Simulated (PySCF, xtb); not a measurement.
C3H8BN, SMILES B(N)(C)C=C. The values are those of a single conformer.

Harmonic wavenumbers (cm⁻¹) from xtb with GFN2-xTB at its own minimum, in rising order: 64, 75, 202, 283, 317, 449, 521, 601, 629, 716, 832, 865, 875, 920, 1022, 1044, 1158, 1300, 1382, 1396, 1430, 1502, 1509, 1541, 1669, 3013, 3017, 3024, 3031, 3066, 3081, 3482, 3519.

### Question
What does PySCF with PBE-D3(BJ)/def2-SVP give at its own minimum? (The exact figures need the calculation; the answer reports its results.)

### Answer
88, 121, 205, 295, 338, 461, 524, 547, 668, 703, 817, 841, 862, 931, 994, 1019, 1145, 1252, 1275, 1337, 1382, 1388, 1412, 1547, 1634, 2959, 3036, 3038, 3049, 3056, 3128, 3503, 3607. Paired by order, the mean absolute difference is 35 cm⁻¹ and the zero-point energies are 68.0 and 67.4 kcal/mol.
